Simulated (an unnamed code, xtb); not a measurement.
Relative energy of two isomers of C4H11Sb

Structure a is `[CH3][SbH][CH](C)C`, a singlet and structure b is `C[CH2][Sb]([CH3])[CH3]`, a singlet. Both are isolated molecules in the gas phase, relaxed with r2SCAN-D4/def2-SVP; the shapes shown needn't be the lowest conformers.

a (Å):

```yaml
atoms:
  - { symbol: C, position_ang: [-1.5050, -0.7392, 1.1478] }
  - { symbol: C, position_ang: [1.4023, -0.0481, -0.0616] }
  - { symbol: C, position_ang: [2.3977, 0.9557, -0.6310] }
  - { symbol: C, position_ang: [1.5082, -1.4132, -0.7318] }
  - { symbol: Sb, position_ang: [-0.6677, 0.7239, -0.2416] }
  - { symbol: H, position_ang: [-1.6839, -1.6846, 0.6152] }
  - { symbol: H, position_ang: [-0.8145, -0.9133, 1.9856] }
  - { symbol: H, position_ang: [-2.4649, -0.3701, 1.5372] }
  - { symbol: H, position_ang: [-0.4178, 1.8938, 1.0000] }
  - { symbol: H, position_ang: [1.5654, -0.1565, 1.0253] }
  - { symbol: H, position_ang: [2.3416, 1.9322, -0.1234] }
  - { symbol: H, position_ang: [2.2287, 1.1275, -1.7081] }
  - { symbol: H, position_ang: [3.4335, 0.5850, -0.5214] }
  - { symbol: H, position_ang: [1.2941, -1.3512, -1.8131] }
  - { symbol: H, position_ang: [2.5297, -1.8228, -0.6272] }
  - { symbol: H, position_ang: [0.8148, -2.1498, -0.2942] }
```

b (Å):

```json
{"atom": "C", "x (Å)": "-1.6218", "y (Å)": "-0.9024", "z (Å)": "0.6090"}
{"atom": "C", "x (Å)": "-0.3091", "y (Å)": "-0.1344", "z (Å)": "0.5817"}
{"atom": "C", "x (Å)": "-1.3924", "y (Å)": "1.5648", "z (Å)": "-1.9489"}
{"atom": "C", "x (Å)": "-0.1335", "y (Å)": "-1.3259", "z (Å)": "-2.4403"}
{"atom": "Sb", "x (Å)": "0.4304", "y (Å)": "0.5027", "z (Å)": "-1.3920"}
{"atom": "H", "x (Å)": "-2.4468", "y (Å)": "-0.3297", "z (Å)": "0.1549"}
{"atom": "H", "x (Å)": "-1.5486", "y (Å)": "-1.8599", "z (Å)": "0.0691"}
{"atom": "H", "x (Å)": "-1.9253", "y (Å)": "-1.1378", "z (Å)": "1.6444"}
{"atom": "H", "x (Å)": "-0.3771", "y (Å)": "0.7948", "z (Å)": "1.1742"}
{"atom": "H", "x (Å)": "0.5069", "y (Å)": "-0.7258", "z (Å)": "1.0314"}
{"atom": "H", "x (Å)": "-1.5048", "y (Å)": "2.4638", "z (Å)": "-1.3241"}
{"atom": "H", "x (Å)": "-2.2750", "y (Å)": "0.9202", "z (Å)": "-1.8240"}
{"atom": "H", "x (Å)": "-1.3231", "y (Å)": "1.8781", "z (Å)": "-3.0014"}
{"atom": "H", "x (Å)": "0.4685", "y (Å)": "-2.1703", "z (Å)": "-2.0716"}
{"atom": "H", "x (Å)": "-1.2010", "y (Å)": "-1.5454", "z (Å)": "-2.2918"}
{"atom": "H", "x (Å)": "0.0629", "y (Å)": "-1.2010", "z (Å)": "-3.5156"}
```

Q: Which of the two would you expect CCSD(T)/def2-SVP + ΔMP2/def2-TZVPP electronic energies to favour?

A: Structure b; the calculation gives E(b) − E(a) = −0.214 eV.

The same difference at several levels:

| level | geometry | E(b) − E(a) (eV) | departure from the last row (eV) | job, with rough time for the two |
| --- | --- | --- | --- | --- |
| GFN2-xTB | GFN2-xTB | +0.118 | +0.332 | optimisation |
| HF/STO-3G | GFN2-xTB | −0.410 | −0.196 | single point, 0.96 s |
| r2SCAN-D4/def2-SVP//GFN2-xTB | GFN2-xTB | −0.115 | +0.098 | single point, 5.8 s |
| r2SCAN-D4/def2-SVP | r2SCAN-D4/def2-SVP | −0.117 | +0.097 | optimisation, 1.8 min |
| HF/def2-SVP | r2SCAN-D4/def2-SVP | −0.088 | +0.126 | part of the CCSD(T) run |
| MP2/def2-SVP | r2SCAN-D4/def2-SVP | −0.078 | +0.136 | part of the CCSD(T) run |
| CCSD(T)/def2-SVP | r2SCAN-D4/def2-SVP | −0.046 | +0.168 | single point |
| CCSD(T)/def2-SVP + ΔMP2/def2-TZVPP | r2SCAN-D4/def2-SVP | −0.214 |  | single point, 1.9 min |

As drawn, b has 1 C–Sb, 1 C–H in place of 1 C–C, 1 Sb–H.

GFN2-xTB puts the two in the other order. The largest departure from CCSD(T)/def2-SVP + ΔMP2/def2-TZVPP is that of GFN2-xTB, 0.332 eV. The last row adds to CCSD(T) the change of the MP2 difference between the two basis sets, here −0.168 eV, a large step that makes the value less sure.

With harmonic frequencies from r2SCAN-D4/def2-SVP (ideal gas, rigid rotor, one conformer each, 298.15 K, 1 atm): on the last row, ΔE + ΔZPE = −0.188 eV. A mode under 50 cm⁻¹ makes harmonic enthalpies and free energies unreliable, so none is given.

The correlated steps freeze 8 core orbitals; the filled d shell of Sb is correlated, in a basis made for valence electrons. Atoms past krypton carry core potentials in the def2 sets, other sets are all-electron and non-relativistic, and no spin–orbit term is included. Run with the unnamed code, xtb 6.7.1; the last row on 2 threads of Arm Neoverse V2 on a shared host.
